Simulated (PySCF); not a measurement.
In2(mu-Cl)2(Me)4 (C4H12Cl2In2), SMILES [Cl][In]([CH3])[CH3].[CH3][In]([CH3])[Cl] (of the two monomers; the molecule is their bridged dimer), neutral, multiplicity 1.

Coordinates come from a PBE0-D3(BJ)/def2-SVP optimisation. The isomer is the one that the SMILES or the coordinates give; other isomers of the formula were not compared. The def2 effective core potentials stand for the cores of In; spin–orbit coupling is left out.

Calculation: PBE/def2-SVP (PySCF).

Gas-phase values at a fixed geometry.

total energy: -1459.42531 hartree
highest occupied level: -6.20 eV
lowest empty level: -0.89 eV
orbital gap: 5.31 eV
dipole moment: 0.50 D
quadrupole, principal values (traceless, Buckingham form, about the centre of nuclear charge): -9.60, -3.46, 13.06 D·Å
mean static polarisability: 134.2 bohr³ (19.88 Å³)
polarisability, principal values: 106.0, 146.0, 150.5 bohr³
